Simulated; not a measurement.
Isolated molecules relaxed with PBE0-D4/def2-TZVP; ΔE leaves out vibrations. CBS: MP2 limit from def2 TZ/QZ plus the TZ coupled-cluster correction, frozen cores. Functionals use def2-TZVPP. For Ge outer-core shells are correlated without core-valence functions, which leaves a few kJ/mol of doubt a bond. Scalar relativity is left out up to krypton. One conformer a species, not always the lowest. Close contacts that the SMILES don't draw, and that count in the energies: O···B 1.68 Å in `BCO`.

Reaction (redistribution): `[CH3][Ge][O][SiH3]` + `BCO` → `[CH3][Ge][OH]` + `BCO[SiH3]`

`[CH3][Ge][O][SiH3]`:

Z-matrix (Å, degrees):
```
C
Ge 1 1.983
H 1 1.095 2 108.9
H 1 1.092 2 112.7 3 -121.5
H 1 1.095 2 109.1 3 116.7
O 2 1.799 1 94.6 3 -59.5
Si 6 1.639 2 134.2 1 179.9
H 7 1.486 6 109.5 2 119.6
H 7 1.486 6 109.5 2 -120.9
H 7 1.491 6 111.1 2 -0.7
```

`BCO`:

Cartesian coordinates in Å:
```
B 0.232 0.675 -0.542
C -0.474 -0.017 0.653
O 0.677 -0.805 0.107
H 1.096 1.474 -0.344
H -0.219 0.515 -1.642
H -1.407 -0.564 0.548
H -0.241 0.225 1.685
H 0.337 -1.501 -0.464
```

`[CH3][Ge][OH]`:

Cartesian coordinates in Å:
```
C -0.021 -0.542 -0.682
Ge 1.340 0.560 0.290
O 0.241 1.257 1.521
H -0.480 -1.260 0.008
H 0.411 -1.094 -1.519
H -0.817 0.106 -1.067
H -0.675 0.973 1.449
```

`BCO[SiH3]`:

Cartesian coordinates in Å:
```
B -0.401 -1.712 1.242
C 0.264 -0.606 0.388
O -0.620 0.352 -0.160
Si -0.083 1.592 -1.095
H 0.316 -2.543 1.722
H -1.580 -1.751 1.426
H 1.036 -0.123 1.015
H 0.849 -1.108 -0.406
H -1.276 2.378 -1.484
H 0.616 1.076 -2.306
H 0.878 2.445 -0.341
```

CCSD(T)/CBS gives +13.9 kJ/mol.

Q: Another level gave +7.4 kJ/mol. Which?
A. PBE0-D4/def2-TZVPP
B. CAM-B3LYP/def2-TZVPP
C. LDA (SPW92)/def2-TZVPP
D. BHLYP/def2-TZVPP

A: B. CAM-B3LYP 7.4, PBE0-D4 14.7, LDA (SPW92) 25.5, BHLYP 1.3 kJ/mol.

Q: What do rigid-rotor, harmonic-oscillator terms from PBE0-D4/def2-TZVP frequencies (298.15 K, 1 bar) make of the CCSD(T)/CBS value? (Estimate.)

A: the program gave: ΔZPE = -7.6 kJ/mol, ΔH = +7.4 kJ/mol, ΔS = 8 J/(mol·K), ΔG = +4.9 kJ/mol.

Largest T1 diagnostic among the species: 0.014.

At CCSD(T), def2-SVP lies +11.1 kJ/mol from the extrapolated value and def2-TZVPP +3.0 kJ/mol. From BLYP to BHLYP (50 % exact exchange), in def2-TZVPP and without D4, ΔE moves by −4.9 kJ/mol. Leaving LDA and LC-ωPBE aside and taking each functional with its dispersion term where it has one, the values, not all of them listed here, spread over 13.5 kJ/mol, from BHLYP-D4 to PBE-D4. LDA lies +9.0 kJ/mol from PBE without D4.

CCSD(T)/CBS has its own doubt, a few kJ/mol and more with outer-core shells, so smaller differences from it don't rank the levels.

Wall-clock times of runs on species here (7 to 11 atoms): PBE-D4/def2-TZVPP single point (4 runs), 1.5 to 4.9 s each; LC-wPBE/def2-TZVPP single point (4 runs), 1.6 to 5.5 s each; BHLYP-D4/def2-TZVPP single point (4 runs), 1.7 to 7 s each; CCSD(T)/def2-SVP single point (4 runs), 1.1 to 15 s each; PBE0-D4/def2-TZVP relaxation (4 runs), 16 to 70 s each; PBE0-D4/def2-TZVP vibrational analysis (4 runs), 49 s to 7.9 min each. They ran on 2 threads of Arm Neoverse V2 or Intel Xeon Platinum 8488C (where recorded). Some hosts were shared, and the program was a development build.
